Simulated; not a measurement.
## Cost against result

Saddle point of CH₅BO₂, singlet (CH₅BO₂ ([CH3][O][BH][OH]) → CH₃BO ([BH]1[CH2][O]1) + H₂O (still joined by a long B–O bond); bonds formed: B1–C4, O2–H5; bonds broken: C4–H5; bonds weakened to dative contacts: B1–O2), PBE0-D4/def2-TZVP structure:

B1  (-0.685, -0.055, 0.268)
O2  (-0.293, 1.472, 0.044)
O3  (0.016, -0.698, 1.263)
C4  (0.753, -0.777, 0.014)
H5  (0.370, 0.647, -0.491)
H6  (-1.760, -0.332, -0.175)
H7  (-0.904, 1.866, -0.588)
H8  (0.743, -1.756, -0.461)
H9  (1.759, -0.367, 0.125)
(Å)

Barriers are electronic and count from the start structure reached by relaxing down the imaginary mode.

Computed with an electronic-structure code (basis: as named in each row); correlated methods freeze the cores. B3LYP uses VWN-RPA correlation. Extrapolation: Hartree–Fock as exp(−7.88 √X), correlation as X^−2.97.

Times are rough, for one single point on 2 threads of a shared host (Intel Xeon Platinum 8259CL).

The estimate by CCSD(T) at an estimated basis limit (MP2 extrapolated from triple and quadruple zeta, plus CCSD(T) − MP2 in triple zeta) is 361.9 kJ/mol.

```
      method       basis  time (s)  barrier (kJ/mol)  method less estimate
          HF      STO-3G   under 1             516.3                 154.4
      PBE-D4      STO-3G   under 1             360.7                  -1.2
       SPW92    def2-SVP   under 1             295.0                 -66.9
    B3LYP-D4       6-31G   under 1             406.6                  44.7
      PBE-D4    def2-SVP   under 1             314.8                 -47.1
     PBE0-D4    def2-SVP   under 1             338.8                 -23.1
       SPW92  def2-TZVPP         1             297.2                 -64.7
      PBE-D4  def2-TZVPP         2             315.9                 -46.0
     BLYP-D4  def2-TZVPP         2             349.3                 -12.6
    BHLYP-D4  def2-TZVPP         2             393.0                  31.1
     PBE0-D4  def2-TZVPP         2             337.9                 -24.0
    B3LYP-D4  def2-TZVPP         2             364.6                   2.7
     CCSD(T)    def2-SVP         3             372.9                  11.0
CAM-B3LYP-D4  def2-TZVPP         3             368.9                   7.0
   r2SCAN-D4  def2-TZVPP         3             337.5                 -24.5
     wB97M-V    def2-SVP         3             351.2                 -10.7
  r2SCAN0-D4  def2-TZVPP         3             351.7                 -10.2
      B2PLYP  def2-TZVPP         5             364.6                   2.7
    PBE-QIDH  def2-TZVPP         5             352.6                  -9.3
  RPA on PBE  def2-TZVPP         5             356.0                  -5.9
     wB97X-V  def2-TZVPP         7             355.6                  -6.3
     wB97M-V  def2-TZVPP         7             352.5                  -9.4
      B97M-V  def2-TZVPP         8             353.2                  -8.7
         MP2  def2-QZVPP        18             351.8                 -10.1
     CCSD(T)  def2-TZVPP        45             360.5                  -1.4
```

All methods are single points on the PBE0-D4 structures.

The T1 diagnostic stays at or below 0.014.

Labels in which every atom is bracketed show which atoms are joined, not bond orders.
